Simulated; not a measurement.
Born–Oppenheimer molecular dynamics of CH$_{7}$BFNOSi (13 atoms, charge 0, multiplicity 1). It goes on from the last frame of an earlier run, with new velocities.

Computed with RKS PBE-D4/STO-3G.

* ensemble: NVT, Nosé–Hoover chain
* time step: 0.5 fs
* steps asked: 266
* set temperature: 500 K
* thermostat: time constant 20 fs, chain length 1
* seed: 995355

First frame:

```xyz
13
Properties=species:S:1:pos:R:3
C 0.475 -2.821 0.456
B 0.531 -1.263 0.808
O -0.392 -0.470 0.211
Si -0.510 1.231 0.465
N 1.065 1.957 0.194
F -1.453 1.693 -0.790
H 1.335 -3.341 0.955
H -0.443 -3.288 0.891
H 0.553 -2.997 -0.634
H 1.236 -0.730 1.598
H -0.972 1.399 1.845
H 1.767 2.158 0.911
H 1.264 2.388 -0.709
```

**Question.** What does the run give?

**Answer.** The run went to its last step.

```json
{
  "steps done": "266",
  "time covered": "133 fs",
  "mean temperature over the second half": "485 K",
  "spread of the potential energy over the second half": "13.6 meV per atom",
  "mean potential energy of the second half above the start": "27.0 meV per atom"
}
```

The conserved energy stayed within 0.48 meV per atom of its start (net change 0.11 meV per atom), so the integration is sound. A run of 0.13 ps of so small a system gives no equilibrium averages. Limits of this set-up: minimal basis.

**Question.** What happens to the structure?

**Answer.** The same pairs are bonded in the first frame and the last. Pairs count as bonded within 1.25 times the sum of covalent radii (0.12 Å more for H–H). The details hang on the random start.

**Question.** How do temperature and energy run in time?

**Answer.** 
```tsv
time (fs)	T (K)	potential energy less start (eV)	conserved less start (meV/atom)
0	500	0.000	0.00
6.5	364	0.200	0.14
13	334	0.273	0.21
19.5	544	0.034	0.02
26	383	0.343	0.19
32.5	449	0.348	0.23
39	532	0.328	0.14
45.5	563	0.430	0.23
52	744	0.287	0.23
58.5	655	0.453	0.14
65	356	0.880	0.39
71.5	661	0.452	0.19
78	662	0.425	0.21
84.5	511	0.544	0.38
91	534	0.427	0.14
97.5	578	0.242	0.27
104	513	0.176	0.01
110.5	293	0.404	0.07
117	315	0.331	0.21
123.5	420	0.159	0.01
130	348	0.268	0.15
```

The run took 6.9 min on 1 thread of Intel(R) Xeon(R) 6975P-C (Granite Rapids), with other jobs on the host, peak memory 0.11 GiB.
